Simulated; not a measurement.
Consider the silylene loss: `[SiH3]BOC[SiH3]` → `BOC[SiH3]` + `[SiH2]`.

Isolated molecules relaxed with PBE0-D4/def2-TZVP; ΔE leaves out vibrations. CBS: MP2 limit from def2 TZ/QZ plus the TZ coupled-cluster correction, frozen cores. This one scheme is used for every species. DFT in def2-TZVPP. B3LYP here is the variant with VWN-RPA as its local correlation; programs differ in this. Each species was taken in one conformer, which may not be the lowest.

| level | ΔE (eV) | difference from CCSD(T)/CBS |
| --- | --- | --- |
| r2SCAN-D4 | 2.44 | 0.25 |
| PBE0-D4 | 2.38 | 0.19 |
| B3LYP-D4 | 2.14 | -0.05 |
| B2PLYP | 2.10 | -0.09 |
| PBE0 | 2.31 | 0.12 |
| B3LYP | 2.01 | -0.18 |
| HF/def2-TZVPP | 1.85 | -0.34 |
| CCSD/def2-TZVPP | 2.06 | -0.13 |
| HF/def2-QZVPP | 1.86 | -0.33 |
| HF/CBS(def2) | 1.86 | -0.33 |
| CCSD(T)/CBS | 2.19 | 0 |

Largest T1 diagnostic among the species: 0.015.

From PBE to PBE0 (25 % exact exchange), in def2-TZVPP and without D4, ΔE moves by +0.05 eV. The D4 term adds +0.13 eV with B3LYP and +0.07 eV with PBE0; it sums over pairs of atoms, weighted by their polarisabilities, and B3LYP, whose exchange is more repulsive, gets the larger term.

CCSD(T)/CBS has its own doubt, a few kJ/mol and more with outer-core shells, so smaller differences from it don't rank the levels.

Wall times of runs on species here (3 to 14 atoms): CCSD(T)/def2-QZVPP single point, 2.1 s on 2 threads; CCSD(T)/def2-TZVPP single point (3 runs), 0.35 s to 18 min each on 2 to 4 threads. The processor was Arm Neoverse V1 (where recorded). Some hosts were shared, and the program was a development build.
